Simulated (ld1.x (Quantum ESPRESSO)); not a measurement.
# PBEsol PAW dataset for neptunium, fully relativistic all-electron reference.

| Item | Value |
| --- | --- |
| Element | neptunium |
| Generator | ld1.x (Quantum ESPRESSO) 7.5 |
| Type | PAW |
| Functional | PBEsol |
| Relativity | fully relativistic |
| Frozen core | [Xe] 4f14 5d10 |
| Valence charge | 15 |
| Reference configuration | 5f4 6s2 6p6 6d1 7s1.75 7p0.25 |
| Partial waves | 6s (bound): rcut 2.20, rcutus 2.35 bohr; 7s (bound): rcut 2.20, rcutus 2.35 bohr; 6p (bound): rcut 2.30, rcutus 2.50 bohr; 7p (bound): rcut 2.30, rcutus 2.50 bohr; 6d (bound): rcut 3.00, rcutus 4.05 bohr; 6d channel at 2.5 Ry: rcut 3.00, rcutus 4.05 bohr; 5f (bound): rcut 1.25, rcutus 1.40 bohr; 5f channel at 0.2 Ry: rcut 1.25, rcutus 1.40 bohr |
| Local potential | all-electron potential smoothed inside 3.35 bohr (lloc = -1) |
| Core correction | Bessel-smoothed model core inside 1.40 bohr |
| Augmentation charge | BESSEL, radius 0.90 bohr |

Open shells are filled in proportion to 2j + 1 (rel_dist='average').

(1) Does the generator finish with these settings?

Results:

(1) No. ld1.x (Quantum ESPRESSO) 7.5 stopped with "compute_chi: n is too large": near the origin the numerical χ = (ε − T − V_loc)φ did not join its small-r series within 0.05 bohr.

Cost: the calculation behind this lasted 0.19 s of wall time on one thread (processor not recorded).
